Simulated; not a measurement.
Reactions of CH$_{4}$Cl$_{2}$OSn, SMILES `C[O][SnH]([Cl])[Cl]`.

Calculated with an electronic-structure code (gas phase, PBE0-D4/def2-TZVP geometries, no zero-point term in ΔE). CBS: MP2 limit from def2 TZ/QZ plus the TZ coupled-cluster correction, frozen cores. This one scheme is used for every species. DFT in def2-TZVPP. def2 core potentials past Kr. For Br, Sn outer-core shells are correlated without core-valence functions, which leaves a few kJ/mol of doubt a bond. Scalar relativity is left out up to krypton. One conformer a species, not always the lowest.

| reaction | CCSD(T)/CBS(def2) (kcal/mol) |
| --- | --- |
| `C[O][SnH]([Cl])[Cl]` + HBr → `[Cl][SnH]([Cl])[Br]` + CH₃OH | -16.9 |
| `C[O][SnH]([Cl])[Cl]` + CH₃OH → `C[O][SnH]([Cl])[O]C` + HCl | 15.5 |
| `C[O][SnH]([Cl])[Cl]` → `C[O][Sn][Cl]` + HCl | 10.6 |
| `C[O][SnH]([Cl])[Cl]` + H₂ → `[Cl][SnH2][Cl]` + CH₃OH | 3.4 |
| `C[O][SnH]([Cl])[Cl]` + CH₃SH → `C[O][SnH]([Cl])[S]C` + HCl | ? |
| `C[O][SnH]([Cl])[Cl]` + `C[NH][SnH2][OH]` → `C[NH][SnH2][O]C` + `[OH][SnH]([Cl])[Cl]` | ? |
| `C[O][SnH]([Cl])[Cl]` + CH₃NH₂ → `C[NH][SnH]([Cl])[Cl]` + CH₃OH | 4.8 |
| `C[O][SnH]([Cl])[Cl]` + `NC(O)O` → `COC(N)O` + `[OH][SnH]([Cl])[Cl]` | ? |
| `C[O][SnH]([Cl])[Cl]` + H–F → `C[O][SnH]([F])[Cl]` + HCl | 8.9 |

**Question.** Fill in the missing values. (Estimate.)

**Answer.** The program gave: `C[O][SnH]([Cl])[Cl]` + CH₃SH → `C[O][SnH]([Cl])[S]C` + HCl: +6.1 kcal/mol; `C[O][SnH]([Cl])[Cl]` + `C[NH][SnH2][OH]` → `C[NH][SnH2][O]C` + `[OH][SnH]([Cl])[Cl]`: +1.0 kcal/mol; `C[O][SnH]([Cl])[Cl]` + `NC(O)O` → `COC(N)O` + `[OH][SnH]([Cl])[Cl]`: -1.8 kcal/mol.

Largest T1 diagnostic: 0.017, for `C[O][Sn][Cl]`.

Wall times of runs on species here (2 to 14 atoms): PBE0-D4/def2-TZVPP single point (20 runs), 0.05 to 5.5 s each on 2 to 4 threads, plus one NVIDIA H100 GPU for 3 of the runs; PBE0-D4/def2-TZVP vibrational analysis (14 runs), 0.15 s to 3.1 min each on 2 to 4 threads, plus one NVIDIA H100 GPU for one of the runs. They ran on various AMD EPYC, Arm Neoverse and Intel Xeon processors (where recorded). Some hosts and some GPUs were shared, and the program was a development build.
